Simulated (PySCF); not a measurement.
CHBFNO₂, SMILES O=C=NB(O)F. Atoms are numbered in the order given.

```xyz
7

B      0.0150    -0.9686     0.0000
F      1.0835    -1.7697     0.0000
N      0.2145     0.4382     0.0000
C      0.0469     1.6253     0.0000
O     -0.0659     2.7889     0.0000
O     -1.2306    -1.4881     0.0000
H     -1.2370    -2.4546     0.0000
```

Geometry: B3LYP-D3(BJ)/def2-SVP. One conformer was computed; it need not be the lowest.

The numbers are results of PySCF with PBE/def2-TZVP, not measurements.

ESP charges are fitted to the potential on shells at 1.4 to 2.0 van der Waals radii. Atomic charges (e):

```csv
atom,Löwdin,IAO,Mulliken,meta-Löwdin,ESP fit
B1,-1.02,…,0.30,0.54,0.73
F2,0.34,-0.32,-0.22,-0.29,-0.30
N3,0.31,…,-0.07,-0.28,-0.49
C4,-0.31,…,0.17,0.47,0.60
O5,0.22,-0.32,-0.16,-0.31,-0.34
O6,0.23,-0.53,-0.35,-0.48,-0.62
H7,0.22,0.38,0.33,0.36,0.42
```

Some entries are withheld; supply them. (Estimate from the structure and the level; the computed values follow.)


- B1, IAO: 0.63
- N3, IAO: -0.36
- C4, IAO: 0.51

Computed Mayer and Wiberg (Löwdin basis) orders of the bonds:
| bond | Mayer | Wiberg |
|---|---|---|
| B1–F2 | 1.26 | 2.06 |
| B1–N3 | 1.15 | 1.47 |
| N3–C4 | 2.09 | 2.34 |
| C4–O5 | 2.14 | 2.84 |
| B1–O6 | 1.43 | 2.05 |
| O6–H7 | 0.87 | 0.93 |
